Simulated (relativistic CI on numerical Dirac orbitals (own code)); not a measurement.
# Level scheme of Cf VI

Calculated at this level of theory: Dirac-Coulomb-Breit CI, orbitals from a KLI potential per configuration, model QED (radiative potential, 1s self-energy scaled to tabulated hydrogen-like ionisation energies), valence Slater integrals scaled by 0.7 (own radial code, finite nucleus).

CI space (outside the closed core [Rn]): 5f⁷.

The lowest level is 5f⁷ ⁸S°7/2, with 62 % of that term; Hund's rules for 5f⁷ give ⁸S° with J = 7/2, in agreement.

```
No.  Configuration  Term     J  E (eV)   %  Next component (%)  Landé g  jj configuration (%)
  1            5f⁷   ⁸S°   7/2  0.0000  62              26 ⁶P°    1.858  5f5/2^5 5f7/2^2 (34)
  2            5f⁷   ⁸S°   7/2  1.7985  14              13 ⁴H°    1.189            5f7/2 (69)
  3            5f⁷   ⁶P°   5/2  2.5515  33              28 ⁶D°    1.543  5f5/2^5 5f7/2^2 (66)
  4            5f⁷   ⁶I°   7/2  2.7107  30              23 ⁴H°    1.007  5f5/2^5 5f7/2^2 (61)
  5            5f⁷   ⁶I°   9/2  2.7757  31              23 ⁴H°    1.065  5f5/2^5 5f7/2^2 (82)
  6            5f⁷   ⁶P°   3/2  2.9725  50              24 ⁶D°    2.049  5f5/2^4 5f7/2^3 (43)
  7            5f⁷   ⁶I°  17/2  3.0628  48              31 ⁴K°    1.198  5f5/2^5 5f7/2^2 (64)
  8            5f⁷   ⁶I°  11/2  3.2009  51              19 ⁴H°    1.075  5f5/2^5 5f7/2^2 (51)
  9            5f⁷   ⁶I°  13/2  3.3579  54              14 ⁴H°    1.137  5f5/2^5 5f7/2^2 (47)
 10            5f⁷   ⁶D°   9/2  3.4506  29              24 ⁶I°    1.238  5f5/2^4 5f7/2^3 (62)
 11            5f⁷   ⁶I°  15/2  3.4615  65              19 ⁴K°    1.195  5f5/2^4 5f7/2^3 (49)
 12            5f⁷   ⁴D°   7/2  3.6881  24              18 ⁶D°    1.364  5f5/2^5 5f7/2^2 (54)
 13            5f⁷   ⁴G°   5/2  3.9233  22              17 ⁴F°    1.014  5f5/2^5 5f7/2^2 (49)
 14            5f⁷   ⁶I°   7/2  4.1047  26              16 ⁶D°    1.066  5f5/2^4 5f7/2^3 (49)
 15            5f⁷   ⁶G°  11/2  4.1631  31              21 ⁶F°    1.268  5f5/2^5 5f7/2^2 (46)
 16            5f⁷   ⁶P°   5/2  4.2291  34              19 ⁴D°    1.511  5f5/2^4 5f7/2^3 (45)
 17            5f⁷   ⁴F°   9/2  4.2326  18              17 ⁴G°    1.236  5f5/2^5 5f7/2^2 (51)
 18            5f⁷   ⁶D°   1/2  4.2675  85               7 ⁴P°    3.024  5f5/2^4 5f7/2^3 (56)
 19            5f⁷   ⁴N°  17/2  4.3172  29              27 ²M°    1.019  5f5/2^4 5f7/2^3 (60)
 20            5f⁷   ⁶D°   3/2  4.3505  48              21 ⁶P°    1.802  5f5/2^4 5f7/2^3 (50)
 21            5f⁷   ⁶G°   3/2  4.3836  33              27 ⁴F°    0.631  5f5/2^4 5f7/2^3 (65)
 22            5f⁷   ⁴H°  13/2  4.5421  17              16 ²I°    1.091  5f5/2^5 5f7/2^2 (54)
 23            5f⁷   ⁴G°  11/2  4.5486  23              19 ²H°    1.124  5f5/2^5 5f7/2^2 (48)
 24            5f⁷   ⁶G°  13/2  4.6842  38              21 ⁴H°    1.251  5f5/2^5 5f7/2^2 (40)
 25            5f⁷   ⁴F°   7/2  4.7919  23              22 ⁴G°    1.065  5f5/2^5 5f7/2^2 (48)
 26            5f⁷   ⁴D°   1/2  4.8602  50              42 ⁶F°   -0.210  5f5/2^4 5f7/2^3 (45)
 27            5f⁷   ⁴G°   9/2  4.8691  21              17 ⁶I°    1.166  5f5/2^4 5f7/2^3 (49)
 28            5f⁷   ⁶G°   7/2  5.0179  29              14 ⁶D°    1.199  5f5/2^4 5f7/2^3 (58)
 29            5f⁷   ⁴N°  19/2  5.0239  44              24 ⁴L°    1.040  5f5/2^4 5f7/2^3 (94)
 30            5f⁷   ⁴I°  15/2  5.0742  26              18 ²K°    1.133  5f5/2^5 5f7/2^2 (55)
```

Energies count from the lowest computed level; ° marks odd parity. Filled j subshells are mostly left out of the jj labels.

The mean weight of the leading LS term, summed over parents, in these 30 levels is 36 %, and that of the leading jj configuration (from the same eigenvectors) 55 %, so jj coupling describes them better and the LS labels are nominal.

One configuration and one scale for all Slater integrals: terms of lower spin can come out thousands of cm⁻¹ low, and their order can be wrong.

LS names give the leading component of a level, which can be under half, so a name can repeat, a term be missing and a line seem to break the LS rules.

The calculation behind this took 0.39 s of wall time on one thread (processor not recorded).
